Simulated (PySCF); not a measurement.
PySCF input (M06-2X/6-311+G**):

```python
from pyscf import gto, dft

mol = gto.M(
    atom='''
    F     0.09702300   -0.21372000   -0.65924500
    F     1.90222700   -0.51284700    0.82747100
    H     1.11829000   -0.37846200    0.19861200
    F    -2.00182400    0.73223600   -0.15074000
    H    -1.09512800    0.32744300   -0.35598800
    ''',
    basis='6-311+g**',
    charge=-1,
    spin=0,
    verbose=4,
)

mf = dft.RKS(mol, xc='m062x')
mf.grids.level = 4
mf.conv_tol = 1e-9
mf.max_cycle = 100
mf.max_memory = 1500
mf.kernel()
if not mf.converged:
    mf = mf.newton()
    mf.kernel(mf.make_rdm1())
mf.dip_moment()
```

From the output:

```
[INPUT] Symbol           X                Y                Z      unit          X                Y                Z       unit  Magmom
[INPUT]  1 F      0.097023000000  -0.213720000000  -0.659245000000 AA    0.183346897784  -0.403872267342  -1.245792498989 Bohr   0.0
[INPUT]  2 F      1.902227000000  -0.512847000000   0.827471000000 AA    3.594688056753  -0.969140373805   1.563693566020 Bohr   0.0
[INPUT]  3 H      1.118290000000  -0.378462000000   0.198612000000 AA    2.113261827840  -0.715189528555   0.375322285052 Bohr   0.0
[INPUT]  4 F     -2.001824000000   0.732236000000  -0.150740000000 AA   -3.782899109581   1.383725498547  -0.284857316017 Bohr   0.0
[INPUT]  5 H     -1.095128000000   0.327443000000  -0.355988000000 AA   -2.069491991343   0.618777591406  -0.672719823632 Bohr   0.0

nuclear repulsion = 66.0988501532559
number of shells = 38
number of NR pGTOs = 121
number of NR cGTOs = 78
basis = 6-311+g**
ecp = {}

******** <class 'pyscf.dft.rks.RKS'> ********
method = RKS
initial guess = minao
damping factor = 0
level_shift factor = 0
DIIS = <class 'pyscf.scf.diis.CDIIS'>
diis_start_cycle = 1
diis_space = 8
diis_damp = 0
SCF conv_tol = 1e-09
SCF conv_tol_grad = None
SCF max_cycles = 100
direct_scf = True
direct_scf_tol = 1e-13
XC library pyscf.dft.libxc version 7.1.2
    S. Lehtola, C. Steigemann, M. J. T. Oliveira, and M. A. L. Marques,  SoftwareX 7, 1–5 (2018)
XC functionals = m062x
    Y. Zhao and D. G. Truhlar,  Theor. Chem. Acc. 120, 215 (2008)
    Y. Zhao and D. G. Truhlar,  Theor. Chem. Acc. 120, 215 (2008)
radial grids:
    Treutler-Ahlrichs [JCP 102, 346 (1995); DOI:10.1063/1.469408] (M4) radial grids

becke partition: Becke, JCP 88, 2547 (1988); DOI:10.1063/1.454033
pruning grids: <function nwchem_prune>
grids dens level: 4
symmetrized grids: False
atomic radii adjust function: <function treutler_atomic_radii_adjust>
small_rho_cutoff = 0
Set gradient conv threshold to 3.16228e-05
Initial guess from minao.
tot grids = 117928
init E= -300.344845340458
  HOMO = -0.535799796574415  LUMO = 0.0539725261372439  gap/eV = 16.04852
cycle= 1 E= -300.748009377658  delta_E= -0.403  |g|= 0.823  |ddm|= 1.13
  HOMO = -0.119146464968558  LUMO = 0.295744583732717  gap/eV = 11.28976
cycle= 2 E= -300.727370123537  delta_E= 0.0206  |g|= 0.971  |ddm|= 0.831
  HOMO = -0.238087141524288  LUMO = 0.28343718201038  gap/eV = 14.19140
cycle= 3 E= -300.855128774348  delta_E= -0.128  |g|= 0.0262  |ddm|= 0.402
  HOMO = -0.237338430234139  LUMO = 0.284975871969756  gap/eV = 14.21290
cycle= 4 E= -300.85521231327  delta_E= -8.35e-05  |g|= 0.00497  |ddm|= 0.0316
  HOMO = -0.238764294928078  LUMO = 0.284907622331854  gap/eV = 14.24984
cycle= 5 E= -300.855215043966  delta_E= -2.73e-06  |g|= 0.00319  |ddm|= 0.0055
  HOMO = -0.238547359364088  LUMO = 0.284909445083651  gap/eV = 14.24399
cycle= 6 E= -300.855216442667  delta_E= -1.4e-06  |g|= 0.000352  |ddm|= 0.00155
  HOMO = -0.238549637738101  LUMO = 0.284905673459625  gap/eV = 14.24394
cycle= 7 E= -300.855216467734  delta_E= -2.51e-08  |g|= 2.06e-05  |ddm|= 0.000484
  HOMO = -0.238555649165231  LUMO = 0.284905473616618  gap/eV = 14.24410
cycle= 8 E= -300.85521646794  delta_E= -2.05e-10  |g|= 2.64e-06  |ddm|= 5.15e-05
  HOMO = -0.2385553790918  LUMO = 0.28490556099596  gap/eV = 14.24410
Extra cycle  E= -300.855216467941  delta_E= -1.71e-12  |g|= 1.25e-06  |ddm|= 4.5e-06
converged SCF energy = -300.855216467941

WARN: System has nonzero charge -1; the dipole moment is origin-dependent.
Location of origin: [0. 0. 0.]

Dipole moment(X, Y, Z, Debye):  0.02003, -0.04409, -0.13604
```

The dipole moment of an ion depends on the origin.

The geometry given is a B3LYP-D3(BJ)/def2-TZVP minimum.
